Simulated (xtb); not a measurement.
C$_{4}$H$_{10}$O, charge +1, doublet, at a GFN2-xTB geometry (a state made from the parent by changing its charge; the spin is typed, not shown lowest); GFN2-xTB run with xtb 6.7.1.

Starting point, a job that works:

xtb was given this input:
```
$ xtb mol.xyz --gfn 2 --chrg 1 --uhf 1 --json

# file mol.xyz
15

C     -2.35982969    -0.03023635     0.13916635
C     -0.97011987     0.00027248    -0.40685575
C      0.09692071    -0.53950406     0.56070054
C      1.45683769    -0.39082859    -0.09074227
O      1.77147372     0.95186914    -0.13961120
H     -2.76897938    -1.04563552     0.20110872
H     -3.03834302     0.48591634    -0.54588573
H     -2.40990028     0.39659707     1.13937189
H     -0.62619785     1.03693804    -0.58850743
H     -0.93117855    -0.49041316    -1.38693177
H      0.07997256     0.02408467     1.49361956
H     -0.12117966    -1.58875650     0.77466880
H      1.48827799    -0.85532211    -1.09316915
H      2.20739124    -0.94983897     0.50690880
H      2.60549408     1.13325596    -0.59790727
```

It converges to -17.21284 Eh.

Edit:
```diff
 15
-
```

Q: Predict the outcome of the edited job.

A: The XYZ file lacks its comment line. The program stops before any SCF cycle: `-1- Error: Atom number missmatch in xyz file`.

Edit:
```diff
-C      0.09692071    -0.53950406     0.56070054
+C     0,09692071   -0.53950406    0.56070054
```

Q: What happens when this is run?

A: A coordinate of atom 3 has a decimal comma. The run ends without an error, but with the wrong result: -17.20645 Eh against -17.21284 Eh for the correct input (4.01 kcal/mol). Signs: gap 11.48 eV in place of 12.60 eV; gradient norm 0.077 Eh/bohr in place of 0.000 Eh/bohr.

Edit:
```diff
-$ xtb mol.xyz --gfn 2 --chrg 1 --uhf 1 --json
+$ xtb mol.xyz --gfn 2 --chrg 2 --uhf 1 --json
```

Q: Predict the outcome of the edited job.

A: The charge was typed as 2. The run ends without an error, but with the wrong result: -16.50883 Eh against -17.21284 Eh for the correct input (441.8 kcal/mol). Signs: gap 0.19 eV in place of 12.60 eV; gradient norm 0.066 Eh/bohr in place of 0.000 Eh/bohr.

Edit:
```diff
-$ xtb mol.xyz --gfn 2 --chrg 1 --uhf 1 --json
+$ xtb mol.xyz --gfn 3 --chrg 1 --uhf 1 --json
```

Q: What happens when this is run?

A: --gfn 3 names no method. The program accepts it and gives the same energy as the correct input, -17.21284 Eh, so here the slip does no harm.
